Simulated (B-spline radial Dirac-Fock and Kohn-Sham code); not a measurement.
# Form factor and incoherent scattering function of Md⁷³⁺

System: mendelevium as Md⁷³⁺, [Ar] 3d10.

Method: configuration-average Dirac-Fock orbitals. Computed with a radial atomic solver. f₀ is the Fourier transform of the spherical electron density, S the Waller-Hartree incoherent function, and s = sin θ/λ. The electron scattering factor follows from the Mott-Bethe formula f_e = 0.023934 Å⁻¹·(Z − f₀)/s².

```tsv
s (Å⁻¹)	f₀	S	f_e (Å)
0	28.000	0.000	–
0.06	27.991	0.008	485.388
0.07	27.988	0.010	356.627
0.09	27.980	0.017	215.761
0.11	27.970	0.026	144.455
0.14	27.951	0.042	89.202
0.17	27.928	0.061	60.516
0.21	27.890	0.093	39.678
0.26	27.832	0.143	25.905
0.33	27.730	0.229	16.103
0.41	27.585	0.352	10.453
0.51	27.361	0.541	6.776
0.63	27.033	0.817	4.460
0.79	26.499	1.261	2.857
0.98	25.736	1.891	1.876
1.22	24.597	2.816	1.229
1.52	22.960	4.119	0.808
1.89	20.734	5.843	0.538
2.35	17.873	7.998	0.360
2.93	14.481	10.525	0.241
3.64	11.076	13.178	0.162
4.53	8.179	15.855	0.108
5.64	6.231	18.425	0.071
```

f₀ starts at the number of electrons, 28, and has fallen to half at s ≈ 3.03 Å⁻¹. The sum of ⟨r²⟩ over the electrons is 0.3386 bohr². For an ion f_e diverges as s goes to zero, because of the net charge.
